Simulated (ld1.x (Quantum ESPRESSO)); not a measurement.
## PBE PAW dataset for Cm, scalar-relativistic all-electron reference.

Cm, PAW, made with ld1.x (Quantum ESPRESSO) 7.5 (PBE, scalar-relativistic). Core [Xe] 4f14 5d10, reference 5f7 6s2 6p6 6d1 7s2 7p0. Waves: 6s (bound): rcut 1.75, rcutus 2.25 bohr; 7s (bound): rcut 1.75, rcutus 2.25 bohr; 6p (bound): rcut 2.95, rcutus 3.20 bohr; 7p (bound, empty): rcut 2.95, rcutus 3.20 bohr; 6d (bound): rcut 3.80, rcutus 4.10 bohr; 6d channel at 0.2 Ry: rcut 3.80, rcutus 4.10 bohr; 5f (bound): rcut 1.30, rcutus 1.70 bohr; 5f channel at 0.95 Ry: rcut 1.30, rcutus 1.70 bohr. Local part: all-electron potential smoothed inside 2.05 bohr (lloc = -2). Core correction: Bessel-smoothed model core inside 1.15 bohr. Augmentation charge: BESSEL, radius 0.95 bohr.

All-electron outer shells of the reference configuration (PBE, scalar-relativistic, ld1.x):

```json
{"shell": "5p", "level (eV)": "-247.49", "outermost node (bohr)": "0.38", "outermost maximum (bohr)": "0.65"}
{"shell": "5d", "level (eV)": "-121.04", "outermost node (bohr)": "0.40", "outermost maximum (bohr)": "0.73"}
{"shell": "6s", "level (eV)": "-56.05", "outermost node (bohr)": "0.72", "outermost maximum (bohr)": "1.23"}
{"shell": "6p", "level (eV)": "-25.95", "outermost node (bohr)": "0.82", "outermost maximum (bohr)": "1.49"}
{"shell": "5f", "level (eV)": "-6.80", "outermost node (bohr)": "0.40", "outermost maximum (bohr)": "0.91"}
{"shell": "7s", "level (eV)": "-4.53", "outermost node (bohr)": "1.60", "outermost maximum (bohr)": "3.23"}
{"shell": "6d", "level (eV)": "-2.01", "outermost node (bohr)": "0.98", "outermost maximum (bohr)": "2.25"}
{"shell": "7p", "level (eV)": "-1.11", "outermost node (bohr)": "2.06", "outermost maximum (bohr)": "4.82"}
```

Results:

- Configuration tests: test run stopped at test 2 of 7 (negative rho)
- Lowest eigenvalue of the overlap operator: -0.19 (p channel); it is negative, so in a basis up to 400 Ry S is not positive definite and the file is unfit for use

The ghost test of this file was not conclusive. Its overlap operator is not positive definite in a basis up to 400 Ry (lowest eigenvalue s -0.15, p -0.19, d -0.07), so the file is unfit for use: the generalised eigenproblem breaks down once the basis is large enough, and its test numbers describe a broken file.

Generation and tests took about 4.9 s on one core of a shared server CPU.
